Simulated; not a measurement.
Input (PBE0/def2-TZVP):

Input:
```yaml
crystal:
  periodic: [false, false, false]
  atoms:
    - {symbol: Be, position_ang: [-0.46050688, 0.43378722, 0.14030221]}
    - {symbol: Br, position_ang: [0.94825636, -0.85340450, -0.31289798]}
    - {symbol: S, position_ang: [-1.81264703, 1.70192994, 0.55559656]}
    - {symbol: H, position_ang: [-2.34459255, 0.90312952, 1.50067542]}
basis:
  gaussian:
    orbitals: def2-TZVP
hamiltonian:
  xc: {name: PBE0}
relax: {f_tol: 0.003, max_steps: 100}
```

Output:

```
Functional definition: PBE0
integrals: 0.04 GiB planned
869 factors; their error is unknown
mean field: 0.35 GiB planned
mean field evaluation 1: about -81288.8234 eV, gradient 1.6e1 eV
mean field evaluation 2: about -81288.9176 eV, gradient 1.7e1 eV
mean field evaluation 4: about -81289.5921 eV, gradient 6.9e-1 eV
mean field evaluation 8: about -81290.0533 eV, gradient 4.2e-1 eV
mean field evaluation 16: about -81290.0534 eV, gradient 4.0e-5 eV
mean field -81290.05344191 eV, -2987.3543636128 hartree, gradient 4.0e-5 eV, S^2 0.000000; 0 other end points of the search recorded, 0 dependent functions left out
the calculation of the forces begins
reference -81290.05346638 eV, -2987.3543645121 hartree; 28, 28 occupied and 82, 82 virtual orbitals, 869 factors
relax step   1: F+E_penalty+E_count = -81290.05344191 eV  Δ(F+E_penalty+E_count) = +0.000e0 eV  max|allowed force component| = 2.854e-2 eV/Å  Δτ_max = 0.0000 Å  (27 SCF iters, accepted)
these checks for a lower state are left out or cut short: starts, cluster_reference, orbital_swaps, neighbouring_geometries, increment
integrals: 0.04 GiB planned
869 factors; their error is unknown
mean field: 0.35 GiB planned
mean field -81290.05367839 eV, -2987.3543723036 hartree, gradient 2.6e-5 eV, S^2 0.000000; 0 other end points of the search recorded, 0 dependent functions left out
the calculation of the forces begins
reference -81290.05370287 eV, -2987.3543732030 hartree; 28, 28 occupied and 82, 82 virtual orbitals, 869 factors
relax step   2: F+E_penalty+E_count = -81290.05367839 eV  Δ(F+E_penalty+E_count) = -2.365e-4 eV  max|allowed force component| = 1.016e-2 eV/Å  Δτ_max = 0.0090 Å  (30 SCF iters, accepted)
these checks for a lower state are left out or cut short: starts, cluster_reference, orbital_swaps, neighbouring_geometries, increment
integrals: 0.04 GiB planned
869 factors; their error is unknown
mean field: 0.35 GiB planned
mean field evaluation 32: about -81290.0537 eV, gradient 2.6e-5 eV
mean field -81290.05371341 eV, -2987.3543735905 hartree, gradient 2.6e-5 eV, S^2 0.000000; 0 other end points of the search recorded, 0 dependent functions left out
the calculation of the forces begins
reference -81290.05373789 eV, -2987.3543744899 hartree; 28, 28 occupied and 82, 82 virtual orbitals, 869 factors
relax step   3: F+E_penalty+E_count = -81290.05371341 eV  Δ(F+E_penalty+E_count) = -3.502e-5 eV  max|allowed force component| = 3.833e-3 eV/Å  Δτ_max = 0.0045 Å  (30 SCF iters, accepted)
these checks for a lower state are left out or cut short: starts, cluster_reference, orbital_swaps, neighbouring_geometries, increment
integrals: 0.04 GiB planned
869 factors; their error is unknown
mean field: 0.35 GiB planned
mean field -81290.05371981 eV, -2987.3543738257 hartree, gradient 2.6e-5 eV, S^2 0.000000; 0 other end points of the search recorded, 0 dependent functions left out
the calculation of the forces begins
reference -81290.05374429 eV, -2987.3543747252 hartree; 28, 28 occupied and 82, 82 virtual orbitals, 869 factors
relax step   4: F+E_penalty+E_count = -81290.05371981 eV  Δ(F+E_penalty+E_count) = -6.402e-6 eV  max|allowed force component| = 6.088e-3 eV/Å  Δτ_max = 0.0032 Å  (30 SCF iters, accepted)
these checks for a lower state are left out or cut short: starts, cluster_reference, orbital_swaps, neighbouring_geometries, increment
integrals: 0.04 GiB planned
869 factors; their error is unknown
mean field: 0.35 GiB planned
mean field -81290.05372132 eV, -2987.3543738812 hartree, gradient 2.6e-5 eV, S^2 0.000000; 0 other end points of the search recorded, 0 dependent functions left out
the calculation of the forces begins
reference -81290.05374580 eV, -2987.3543747807 hartree; 28, 28 occupied and 82, 82 virtual orbitals, 869 factors
relax step   5: F+E_penalty+E_count = -81290.05372132 eV  Δ(F+E_penalty+E_count) = -1.510e-6 eV  max|allowed force component| = 4.193e-4 eV/Å  Δτ_max = 0.0006 Å  (30 SCF iters, accepted)
integrals: 0.04 GiB planned
869 factors; their error is unknown
mean field: 0.35 GiB planned
mean field evaluation 64: about -81290.0536 eV, gradient 4.2e-1 eV
mean field -81290.05372132 eV, -2987.3543738812 hartree, gradient 2.6e-5 eV, S^2 0.000000; 1 other end points of the search recorded, 0 dependent functions left out
the calculation of the forces begins
reference -81290.05374580 eV, -2987.3543747807 hartree; 28, 28 occupied and 82, 82 virtual orbitals, 869 factors
Total energy: -81290.05374580 eV, -2987.3543747807 hartree
Atom 0 at    -0.462834     0.439135     0.139110 Å, force     0.000419    -0.000351    -0.000154 eV/Å
Atom 1 at     0.940557    -0.852996    -0.306430 Å, force    -0.000272     0.000253     0.000084 eV/Å
Atom 2 at    -1.814444     1.705422     0.555060 Å, force    -0.000042     0.000150    -0.000054 eV/Å
Atom 3 at    -2.332770     0.893881     1.495936 Å, force    -0.000106    -0.000052     0.000124 eV/Å
Dipole moment:    -0.104214    -0.056426     0.124874 e Å
```
